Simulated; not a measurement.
Relaxations of different proposals for one formula. Al(Me)(OiPr), drawn as [CH3][Al][O]C(C)C. Multiplicity 2 throughout.

Start A:

```xyz
16

Al     0.5489     0.1332     1.8691
C     -0.1092     1.4384     3.2992
H     -0.5576     0.9160     4.1472
H     -0.8528     2.1442     2.9195
H      0.7294     2.0252     3.6863
O      0.0953    -0.0908     0.2932
C     -0.2867    -0.2735    -1.0443
C     -0.5335    -1.7554    -1.3100
C      0.7923     0.2816    -1.9704
H     -1.2217     0.2842    -1.2042
H      0.3799    -2.3185    -1.1277
H     -0.8501    -1.9098    -2.3389
H     -1.3076    -2.1271    -0.6417
H      0.9524     1.3369    -1.7614
H      1.7272    -0.2523    -1.8047
H      0.4935     0.1679    -3.0110
```
Charge 0, spin multiplicity 2.

Method: PBE0/def2-TZVP, unrestricted.

```tsv
	start	first stationary point	final structure	point group; torsions O6-Al1-C2-H3, C8-C7-C9-H14 (°)	ΔE (kcal/mol)
A	reference geometry (rough xTB geometry)	very flat minimum	same bonds	C1; 61, 180	0.0
B	torsions set: O6-Al1-C2-H3 = 180 deg, C8-C7-C9-H14 = 60 deg	very flat minimum	same bonds	C1; 177, 61	0.0
C	flat 2D drawing taken as the geometry	very flat minimum	complex of C3H7AlO + CH3 (closest contact O···H 2.6 Å)	C1	46.4
D	torsions set: O6-Al1-C2-H3 = 90 deg, C8-C7-C9-H14 = 180 deg	very flat minimum	same bonds	C1; 61, -180	0.0
E	torsions set: O6-Al1-C2-H3 = 90 deg, C8-C7-C9-H14 = 60 deg	very flat minimum	same bonds	C1; 68, 60	0.0
F	torsions set: O6-Al1-C2-H3 = 60 deg, C8-C7-C9-H14 = -60 deg	very flat minimum	same bonds	C1; 57, -59	0.0
G	torsions set: O6-Al1-C2-H3 = 60 deg, C8-C7-C9-H14 = 60 deg	very flat minimum	same bonds	C1; 57, 60	0.0
```

ΔE is the electronic energy of the final structure above the lowest one found. Bonds are judged by distance (1.2 times the sum of covalent radii, 1.32 for bridging hydrogen, 1.5 where pieces are held stiffly; atoms across a flat four-ring of two O, N, S or halogen bridges, and doubly bridged s-block atoms, are not joined). A few starts can't show that the lowest structure is among them.
C: The run left the plane of its flat start without a push: numerical noise or an electronic solution of lower symmetry broke it.
C: Which piece holds the spin is not read from the run.
C: Distances between the pieces and their soft modes are only loosely converged.
